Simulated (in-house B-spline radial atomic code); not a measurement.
Configurations of Cf VII (Cf6+), with energies counted from [Rn] 5f6. Level of theory: Dirac-Hartree-Fock, average of configuration, Fermi nucleus of rms radius 5.84348 fm; calculated with a B-spline radial code for spherical atoms. Energies include first-order Breit, QED and recoil terms.

Occupations are held fixed; configurations that lie above the ionisation limit could autoionise.

```
                 configuration  E - E(ref) (eV)  highest orbital  its <r> (bohr)
[Xe] 4f14 5d10 5f6 6s2 6p5 6d1           37.659            6d5/2           1.925
[Xe] 4f14 5d10 5f6 6s2 6p5 8s1           69.518            8s1/2           4.243
                  [Rn] 5f5 7g1           77.249            7g7/2           8.427
 [Xe] 4f14 5d9 5f6 6s2 6p6 7p1           177.82            7p3/2           3.009
 [Xe] 4f14 5d9 5f6 6s2 6p6 8p1           196.96            8p3/2           4.888
 [Xe] 4f14 5d9 5f6 6s2 6p6 7g1           212.35            7g7/2           8.401
 [Xe] 4f14 5d9 5f6 6s2 6p6 9g1              218            9g7/2           15.01
```

(1) Order these further configurations by energy, lowest first.
A. [Xe] 4f14 5d9 5f6 5g1 6s2 6p6
B. [Rn] 5f5 8s1
C. [Xe] 4f14 5d10 5f6 6s2 6p5 10s1
D. [Xe] 4f14 5d10 5f7 6s2 6p5
E. [Rn] 5f5 5g1

(2) How far above the reference does [Rn] 5f5 10p1 lie?

(3) How far above the reference does [Xe] 4f14 5d10 5f6 6s2 6p5 9d1 lie?

(4) How far above the reference does [Xe] 4f14 5d9 5f6 6s2 6p6 9s1 lie?

Answers

(1) D (15.397 eV), B (56.998 eV), E (64.008 eV), C (87.72 eV), A (199.11 eV).

(2) 76.962 eV; its least bound orbital is 10p3/2 with <r> = 9.92 bohr.

(3) 87.368 eV; its least bound orbital is 9d5/2 with <r> = 8.395 bohr.

(4) 203.84 eV; its least bound orbital is 9s1/2 with <r> = 6.339 bohr.

Timing: 16 timed runs behind this needed 1.7 to 2.5 s of wall time each (median 2 s), on one thread (processor not recorded).
